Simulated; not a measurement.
```yaml
crystal:
  periodic: [false, false, false]
  atoms:
    - {symbol: Hf, position_ang: [-0.849249, -0.007372, -0.007066]}
    - {symbol: C, position_ang: [-1.004087, 0.766059, 2.410922]}
    - {symbol: C, position_ang: [-0.780181, -0.630860, 2.475408]}
    - {symbol: C, position_ang: [-1.913619, -1.287926, 1.924572]}
    - {symbol: C, position_ang: [-2.843592, -0.295644, 1.525894]}
    - {symbol: C, position_ang: [-2.275956, 0.978923, 1.807297]}
    - {symbol: H, position_ang: [-0.316854, 1.540907, 2.748171]}
    - {symbol: H, position_ang: [0.115179, -1.122988, 2.854789]}
    - {symbol: H, position_ang: [-2.032549, -2.366713, 1.813966]}
    - {symbol: H, position_ang: [-3.822567, -0.478369, 1.082323]}
    - {symbol: H, position_ang: [-2.746248, 1.945332, 1.616471]}
    - {symbol: C, position_ang: [-2.427974, -0.898872, -1.733108]}
    - {symbol: C, position_ang: [-1.154677, -0.933712, -2.364573]}
    - {symbol: C, position_ang: [-0.717905, 0.402302, -2.540840]}
    - {symbol: C, position_ang: [-1.725419, 1.270300, -2.042876]}
    - {symbol: C, position_ang: [-2.784806, 0.470171, -1.547768]}
    - {symbol: H, position_ang: [-3.038080, -1.763392, -1.464783]}
    - {symbol: H, position_ang: [-0.600270, -1.827731, -2.646002]}
    - {symbol: H, position_ang: [0.236848, 0.715659, -2.963913]}
    - {symbol: H, position_ang: [-1.674481, 2.359297, -2.022241]}
    - {symbol: H, position_ang: [-3.714741, 0.838673, -1.113857]}
    - {symbol: C, position_ang: [0.532284, 1.809227, -0.024596]}
    - {symbol: C, position_ang: [1.785321, 1.661058, -0.662188]}
    - {symbol: C, position_ang: [2.701725, 2.715323, -0.767839]}
    - {symbol: C, position_ang: [2.379687, 3.975154, -0.255370]}
    - {symbol: C, position_ang: [1.139572, 4.164156, 0.363425]}
    - {symbol: C, position_ang: [0.242758, 3.095463, 0.478735]}
    - {symbol: H, position_ang: [2.072403, 0.693410, -1.095705]}
    - {symbol: H, position_ang: [3.667330, 2.552408, -1.258410]}
    - {symbol: H, position_ang: [3.088755, 4.804715, -0.340425]}
    - {symbol: H, position_ang: [0.872699, 5.147887, 0.764089]}
    - {symbol: H, position_ang: [-0.716356, 3.287013, 0.977674]}
    - {symbol: C, position_ang: [0.569998, -1.793431, 0.016885]}
    - {symbol: C, position_ang: [1.865624, -1.595048, 0.546950]}
    - {symbol: C, position_ang: [2.790378, -2.640050, 0.672201]}
    - {symbol: C, position_ang: [2.437991, -3.936090, 0.285403]}
    - {symbol: C, position_ang: [1.156450, -4.172875, -0.223611]}
    - {symbol: C, position_ang: [0.248042, -3.116022, -0.355595]}
    - {symbol: H, position_ang: [2.175857, -0.597272, 0.885431]}
    - {symbol: H, position_ang: [3.787447, -2.440423, 1.079689]}
    - {symbol: H, position_ang: [3.155082, -4.757020, 0.384402]}
    - {symbol: H, position_ang: [0.865293, -5.185386, -0.523310]}
    - {symbol: H, position_ang: [-0.747103, -3.346222, -0.760604]}
basis:
  gaussian: {orbitals: def2-mTZVPP, fitting: {mean_field: def2-universal-jkfit}}
hamiltonian: {xc: {name: BLYP}}
scf: {omitted_lower_state_checks: [starts]}
output: {forces: true}
```

```sh
$ dft run in.yaml --threads 2 --pin off --events-out ev --progress --plain --max-ram 32768MiB --backend cuda --devices 0, --max-vram 18GiB
```

Output, abridged:

```
Functional definition: BLYP
2237 factors; integrals over basis functions are off by at most 2.0e-1 eV
mean field evaluation 1: about -24376.8820 eV, gradient 1.6e2 eV
mean field evaluation 2: about -24134.5464 eV, gradient 3.5e2 eV
mean field evaluation 4: about -24433.9407 eV, gradient 5.9e1 eV
mean field evaluation 8: about -24442.8148 eV, gradient 1.7e0 eV
mean field evaluation 16: about -24442.7944 eV, gradient 4.5e-3 eV
mean field -24442.79444200 eV, -898.2561278222 hartree, gradient 7.5e-5 eV, S^2 0.000000; 0 other end points of the search recorded, 0 dependent functions left out
reference -24442.79512143 eV, -898.2561527910 hartree; 82, 82 occupied and 472, 472 virtual orbitals, 2237 factors
Total energy: -24442.79512143 eV, -898.2561527910 hartree
Atom 0 force     0.175830     0.003388     0.005615 eV/Å
Atom 1 force     0.212753     0.268759     0.318478 eV/Å
Atom 2 force     0.263829    -0.184660     0.338408 eV/Å
Atom 3 force    -0.155860    -0.401067     0.147132 eV/Å
Atom 4 force    -0.456661    -0.102572     0.028179 eV/Å
Atom 5 force    -0.286242     0.377316     0.103754 eV/Å
Atom 6 force    -0.139097    -0.152042    -0.045519 eV/Å
Atom 7 force    -0.171294     0.098814    -0.057279 eV/Å
Atom 8 force     0.011810     0.187996     0.028999 eV/Å
Atom 9 force     0.160955     0.030127     0.081189 eV/Å
Atom 10 force     0.076827    -0.167797     0.049102 eV/Å
Atom 11 force    -0.331213    -0.352332    -0.073369 eV/Å
Atom 12 force     0.154697    -0.317299    -0.300395 eV/Å
Atom 13 force     0.278243     0.105559    -0.357272 eV/Å
Atom 14 force    -0.085189     0.407350    -0.190557 eV/Å
Atom 15 force    -0.437068     0.182184    -0.020727 eV/Å
Atom 16 force     0.098110     0.151131    -0.064544 eV/Å
Atom 17 force    -0.113833     0.172079     0.037522 eV/Å
Atom 18 force    -0.176017    -0.062352     0.067253 eV/Å
Atom 19 force    -0.020190    -0.193951    -0.013062 eV/Å
Atom 20 force     0.153123    -0.060897    -0.082798 eV/Å
Atom 21 force     0.115285     0.125725    -0.002240 eV/Å
Atom 22 force     0.139004    -0.157186    -0.110743 eV/Å
Atom 23 force     0.216313    -0.035783    -0.104130 eV/Å
Atom 24 force     0.172775     0.212621    -0.015637 eV/Å
Atom 25 force    -0.048468     0.238540     0.090117 eV/Å
Atom 26 force    -0.166790     0.096456     0.101146 eV/Å
Atom 27 force    -0.031253     0.175024     0.064437 eV/Å
Atom 28 force    -0.101089     0.021225     0.052451 eV/Å
Atom 29 force    -0.085370    -0.091609     0.010465 eV/Å
Atom 30 force     0.029729    -0.099084    -0.040761 eV/Å
Atom 31 force     0.144948    -0.012469    -0.073262 eV/Å
Atom 32 force     0.131402    -0.120246     0.010913 eV/Å
Atom 33 force     0.131667     0.171989     0.084712 eV/Å
Atom 34 force     0.226981     0.034182     0.083642 eV/Å
Atom 35 force     0.172228    -0.208641     0.020217 eV/Å
Atom 36 force    -0.050772    -0.242432    -0.064331 eV/Å
Atom 37 force    -0.171556    -0.101511    -0.087716 eV/Å
Atom 38 force    -0.035474    -0.182566    -0.055340 eV/Å
Atom 39 force    -0.109374    -0.026741    -0.047187 eV/Å
Atom 40 force    -0.083989     0.087514    -0.012553 eV/Å
Atom 41 force     0.034034     0.104704     0.032865 eV/Å
Atom 42 force     0.156260     0.020555     0.062826 eV/Å
Dipole moment:    -0.412514     0.005780    -0.001147 e Å
Checks for a lower state left out: starts
```

It took 9 s on 2 threads of AMD EPYC 7R13 on a shared host and a share (18 GiB) of an NVIDIA H100 80GB HBM3.

In the def2 sets Hf takes a core potential; there is no spin–orbit coupling. The restricted singlet is unstable towards broken spin symmetry in Hartree–Fock (as tested in another run); at RKS BLYP/def2-mTZVPP this wasn't settled.
